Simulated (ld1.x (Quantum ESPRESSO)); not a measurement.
## protactinium: ultrasoft pseudisation with PBEsol, scalar-relativistic reference atom.

ld1.x (Quantum ESPRESSO) 7.5 was run on this input:

```
&input
   title='Pa', zed=91., rel=1, dft='PBESOL', iswitch=3,
   config='[Rn] 5f2 6d1 7s0 7p0',
   nld=4, rlderiv=4.90, eminld=-6.0, emaxld=5.0, deld=0.02
 /
 &inputp
   pseudotype=3, tm=.true., lloc=-2, rcloc=3.85,
   nlcc=.true., rcore=0.90,
   file_pseudopw='Pa.UPF', file_wfcaegen='ae.wfc', file_wfcncgen='nc.wfc', file_beta='beta', file_chi='chi', file_wfcusgen='us.wfc'
 /
8
6S  1  0   2.00   0.00  1.90  2.05  0.0
7S  2  0   0.00   0.00  1.90  2.05  0.0
6P  2  1   6.00   0.00  2.60  3.40  0.0
7P  3  1   0.00   0.00  2.60  3.40  0.0
6D  3  2   1.00   0.00  3.75  4.50  0.0
6D  3  2   0.00  -0.05  3.75  4.50  0.0
5F  4  3   2.00   0.00  1.50  1.90  0.0
5F  4  3   0.00  -0.60  1.50  1.90  0.0
 &test
   configts(1)='5f2 6s2 6p6 6d1 7s0 7p0'
 /
```

Command:

```bash
ld1.x < Pa.in > Pa.out
```

Resulting log (shortened: banner, matrices, multipoles, cross overlaps and the repeated all-electron block are left out):

```
[... start of the log left out ...]
       Zero norm: self consistency problem; state:  4 (l=  2, j=0.0)
       Zero norm: self consistency problem; state:  1 (l=  3, j=0.0)
       Zero norm: self consistency problem; state:  4 (l=  2, j=0.0)
       Zero norm: self consistency problem; state:  1 (l=  3, j=0.0)
       Zero norm: self consistency problem; state:  4 (l=  2, j=0.0)
       Zero norm: self consistency problem; state:  1 (l=  3, j=0.0)
       Zero norm: self consistency problem; state:  4 (l=  2, j=0.0)
       Zero norm: self consistency problem; state:  1 (l=  3, j=0.0)
       Zero norm: self consistency problem; state:  4 (l=  2, j=0.0)
       Zero norm: self consistency problem; state:  1 (l=  3, j=0.0)
       Zero norm: self consistency problem; state:  4 (l=  2, j=0.0)
       Zero norm: self consistency problem; state:  1 (l=  3, j=0.0)
       Zero norm: self consistency problem; state:  4 (l=  2, j=0.0)
       Zero norm: self consistency problem; state:  1 (l=  3, j=0.0)
       Zero norm: self consistency problem; state:  4 (l=  2, j=0.0)
       Zero norm: self consistency problem; state:  1 (l=  3, j=0.0)
       Zero norm: self consistency problem; state:  4 (l=  2, j=0.0)
       Zero norm: self consistency problem; state:  1 (l=  3, j=0.0)
       Zero norm: self consistency problem; state:  4 (l=  2, j=0.0)
       Zero norm: self consistency problem; state:  1 (l=  3, j=0.0)
       Zero norm: self consistency problem; state:  4 (l=  2, j=0.0)
       Zero norm: self consistency problem; state:  1 (l=  3, j=0.0)
       Zero norm: self consistency problem; state:  4 (l=  2, j=0.0)
       Zero norm: self consistency problem; state:  1 (l=  3, j=0.0)
       Zero norm: self consistency problem; state:  4 (l=  2, j=0.0)
       Zero norm: self consistency problem; state:  1 (l=  3, j=0.0)
       Zero norm: self consistency problem; state:  4 (l=  2, j=0.0)
       Zero norm: self consistency problem; state:  1 (l=  3, j=0.0)
       Zero norm: self consistency problem; state:  4 (l=  2, j=0.0)

 %%%%%%%%%%%%%%%%%%%%%%%%%%%%%%%%%%%%%%%%%%%%%%%%%%%%%%%%%%%%%%%%%%%%%%%%%%%%%%
     Error in routine run_pseudo (1):
     Errors in PS-KS equation
 %%%%%%%%%%%%%%%%%%%%%%%%%%%%%%%%%%%%%%%%%%%%%%%%%%%%%%%%%%%%%%%%%%%%%%%%%%%%%%

     stopping ...
```

The run stopped because the pseudo-atom solver did not find the valence states with the expected number of nodes, which is the usual sign of a ghost state.

The run took about 1.3 s on one core of a shared server CPU.
